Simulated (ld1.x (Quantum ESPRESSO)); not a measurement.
## Building the PAW potential for americium (LDA (PZ), scalar-relativistic).

| Quantity | Value |
| --- | --- |
| Element | americium |
| Generator | ld1.x (Quantum ESPRESSO) 7.5 |
| Type | PAW |
| Functional | LDA (PZ) |
| Relativity | scalar-relativistic |
| Frozen core | [Xe] 4f14 5d10 |
| Valence charge | 17 |
| Reference configuration | 5f7 6s2 6p6 6d0 7s1 7p0 (charge +1) |
| Partial waves | 6s (bound): rcut 1.75, rcutus 2.45 bohr; 7s (bound): rcut 1.75, rcutus 2.45 bohr; 6p (bound): rcut 2.25, rcutus 2.40 bohr; 7p (bound, empty): rcut 2.25, rcutus 2.40 bohr; 6d (bound, empty): rcut 3.25, rcutus 4.20 bohr; 6d channel at 2 Ry: rcut 3.25, rcutus 4.20 bohr; 5f (bound): rcut 0.90, rcutus 1.10 bohr; 5f channel at 0.45 Ry: rcut 0.90, rcutus 1.10 bohr |
| Local potential | all-electron potential smoothed inside 3.95 bohr (lloc = -1) |
| Core correction | Bessel-smoothed model core inside 0.70 bohr |
| Augmentation charge | BESSEL, radius 1.00 bohr |

All-electron outer shells of the reference configuration (LDA (PZ), scalar-relativistic, ld1.x):

```csv
shell,level (eV),outermost node (bohr),outermost maximum (bohr)
5p,-239.07,0.39,0.67
5d,-117.53,0.41,0.75
6s,-57.48,0.73,1.26
6p,-29.43,0.83,1.52
7s,-9.34,1.65,3.23
5f,-9.03,0.41,0.96
6d,-7.00,1.01,2.33
7p,-5.22,2.11,4.41
```

Does this generation succeed?

No. ld1.x (Quantum ESPRESSO) 7.5 stopped with "new_paw_hamiltonian: negative rho": the spherical valence density built from the smooth waves and the augmentation charge turned negative at some radius.

Time and hardware: the calculation behind this lasted 0.25 s of wall time on one thread (processor not recorded).
